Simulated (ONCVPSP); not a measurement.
**PBE ONCV dataset for Pa (Z = 91), scalar-relativistic all-electron reference.**

| Quantity | Value |
| --- | --- |
| Element | Pa (Z = 91) |
| Generator | ONCVPSP 4.0.1 |
| Type | optimised norm-conserving Vanderbilt (ONCV) |
| Functional | PBE |
| Relativity | scalar-relativistic |
| Frozen core | [Xe] 4f14 |
| Valence charge | 23 |
| Reference configuration | 5d10 5f2 6s2 6p6 6d1 (charge +2) |
| Partial waves | 6s: rc 2.10 bohr, ncon 4, nbas 8, qcut 5.2 1/bohr, 3 projectors, debl 1.5 Ha; 6p: rc 3.15 bohr, ncon 5, nbas 8, qcut 4 1/bohr, 3 projectors, debl 3.1 Ha; 5d+6d: rc 1.45 bohr, ncon 5, nbas 10, qcut 12.4 1/bohr, 2 projectors; 5f: rc 1.20 bohr, ncon 3, nbas 7, qcut 8.6 1/bohr, local |
| Local potential | the f channel |
| Core correction | Teter function, fcfact 5.5, rcfact 1.4 |

In the s channel the program set the typed energies aside and used -2.151, 0.250, 1.750 Ha. In the p channel the program set the typed energies aside and used -1.293, 0.050, 3.150 Ha.

All-electron outer shells of the reference configuration (PBE, scalar-relativistic, ld1.x):

| shell | level (eV) | outermost node (bohr) | outermost maximum (bohr) |
| --- | --- | --- | --- |
| 5d | -105.94 | 0.43 | 0.82 |
| 6s | -58.54 | 0.80 | 1.39 |
| 6p | -35.20 | 0.91 | 1.65 |
| 5f | -15.08 | 0.45 | 1.11 |
| 6d | -14.00 | 1.10 | 2.34 |

(1) Estimate the cutoffs (Ha) at which the residual kinetic energy of the hardest occupied pseudo-wave falls to 1 and 0.1 mHa per electron.

(2) Does the potential have ghost states?

(3) Which valence shell sets the plane-wave cutoff?

## Answers

(1) 121 Ha and 199 Ha.

(2) Ghosts flagged at negative energy: s at -10.8 eV; GHOST(+) flagged for p at 70.9 eV. A true bound ghost makes a file unfit for plane-wave use.

(3) 5f: 121 Ha for 1 mHa per electron, against 42 Ha for 5d.

Its largest configuration-test error is +9.6 meV (5d10 5f2 6s2 6p6 6d1 7s2). 1 of 4 tests not solved or not reliable.

Cost: the ONCVPSP run behind this needed 7.7 s on one thread (processor not recorded).
